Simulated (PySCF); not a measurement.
## Electric field gradients and quadrupole coupling constants

Compound: Zr(C5H4COOH)Cl3, C₆H₅Cl₃O₂Zr (singlet state).
Cartesian coordinates in Å at the PBE0-D3(BJ)/def2-SVP level; atoms count from 1:
```xyz
17
C6H5Cl3O2Zr angstrom
Zr    -0.140    0.336   -1.585
C      0.090   -0.418    0.775
C      0.703   -1.739    1.037
O      0.078   -2.741    1.256
O      2.039   -1.687    0.992
C     -1.302   -0.215    0.573
C     -1.507    1.160    0.349
C     -0.244    1.814    0.421
C      0.741    0.843    0.697
H      2.362   -2.585    1.160
H     -2.049   -1.008    0.570
H     -2.460    1.641    0.134
H     -0.069    2.880    0.274
H      1.811    1.008    0.803
Cl     2.038    0.902   -2.272
Cl    -1.539    1.692   -2.896
Cl    -0.580   -1.883   -2.227
```

Field gradients from the PBE0/pcSseg-1 (def2-TZVP on Zr) density (PySCF, non-relativistic but for the core potentials past Kr), principal values in atomic units, ordered |Vxx| ≤ |Vyy| ≤ |Vzz|:

```tsv
atom	Vxx	Vyy	Vzz
O4	0.6738	0.8977	-1.5714
O5	-0.3445	-1.2199	1.5644
Cl15	-0.1654	-0.5030	0.6684
Cl16	-0.1749	-0.4693	0.6442
Cl17	-0.1118	-0.5388	0.6506
```

**Question.** Find the asymmetry η = (Vxx − Vyy)/Vzz and the couplings χ = eQV/h (234.96 MHz × Q in barn × V in au), with Q(17O) = −0.0256 b, Q(35Cl) = −0.0817 b.

**Answer.** 
| atom | environment | nucleus | η | χzz (MHz) | χxx (MHz) | χyy (MHz) |
| --- | --- | --- | --- | --- | --- | --- |
| O4 | oxygen bonded to C | 17O | 0.14 | 9.45 | -4.05 | -5.40 |
| O5 | oxygen bonded to C and H | 17O | 0.56 | -9.41 | 2.07 | 7.34 |
| Cl15 | chlorine bonded to Zr | 35Cl | 0.51 | -12.83 | 3.17 | 9.66 |
| Cl16 | chlorine bonded to Zr | 35Cl | 0.46 | -12.37 | 3.36 | 9.01 |
| Cl17 | chlorine bonded to Zr | 35Cl | 0.66 | -12.49 | 2.15 | 10.34 |

**Question.** What is Vzz at Cl16 in SI units (1 au = 9.71736 × 10²¹ V/m²)?

**Answer.** 0.6442 au = 6.260 × 10²¹ V/m².

**Question.** And the gradient at the other heavy atoms, for which no coupling is worked out here?

**Answer.** 
| atom | environment | Vzz (au) | η |
| --- | --- | --- | --- |
| C2 | carbon bonded to 3 C and Zr | 0.188 | 0.23 |
| C3 | carbon bonded to C and 2 O | 0.367 | 0.95 |
| C6 | carbon bonded to 2 C, Zr and H | 0.307 | 0.29 |
| C7 | carbon bonded to 2 C, Zr and H | 0.292 | 0.24 |
| C8 | carbon bonded to 2 C, Zr and H | 0.260 | 0.22 |
| C9 | carbon bonded to 2 C, Zr and H | 0.307 | 0.30 |

Were the hydrogens deuterons (Q(2H) = 0.00286 b), χzz would run from 206 kHz (H11 and H13) to 291 kHz (H10).

Geometry: PBE0-D3(BJ)/def2-SVP; no solvent, vibrations or thermal averaging. Atoms past krypton carry effective core potentials; spin–orbit coupling is left out. These gradients aren't converged with respect to the basis.

The run behind these numbers computed NMR shieldings as well. Hardware: an Arm Neoverse V1 with one thread, shared host with 32 logical CPUs at a one-minute load of 19. Cost: 1.9 min of wall time (grids of density and orbitals included), 1.6 GiB resident at most.
